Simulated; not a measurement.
Lr1.4+, 101.6 electrons, occupied as [Hg] 5f14 6p5.6 7s2 (fractional occupations, a model configuration).

Calculated with a radial shooting solver on a logarithmic mesh with Libxc functionals: scalar-relativistic Kohn-Sham, r2SCAN, spin-unpolarised, spherical densities, finite nucleus; meta-GGA in the generalised Kohn-Sham scheme; Fermi nuclear charge, rms radius 5.95 fm (estimated from 0.836 A^(1/3) + 0.57 fm).

Energy parts (hartree):
part                       energy
total                 -37495.8219
kinetic                46614.4238
electron-nucleus      -97198.8926
Hartree                13670.2501
exchange-correlation    -581.6032

Orbitals (lengths in bohr, moments of r in powers of bohr):
orbital  occ.  eigenvalue (hartree)   <1/r>
1s          2             -5656.514   153.0
2s          2             -1108.684   36.17
2p          6             -878.1180   27.99
3s          2             -290.6379   13.15
3p          6             -228.0527   10.91
3d         10             -182.9385   9.950
4s          2             -79.39760   5.761
4p          6             -59.01106   4.896
4d         10             -41.72951   4.405
4f         14             -24.62160   4.059
5s          2             -18.97967   2.668
5p          6             -12.43063   2.251
5d         10              -6.41745   1.899
5f         14              -0.93207   1.356
6s          2              -3.13925   1.138
6p        5.6              -1.60214  0.8696
7s          2              -0.54397  0.4073

The highest occupied level is 7s at -14.802 eV. Summed over all electrons, <r^2> = 66.60 bohr^2, which gives a Langevin (diamagnetic) susceptibility term of -52.7 x 10^-6 cm^3/mol. The density falls to 0.001 e/bohr^3 at r = 4.47 bohr.

Time and hardware: the calculation behind this took 0.16 s (wall time) on one thread (processor not recorded).
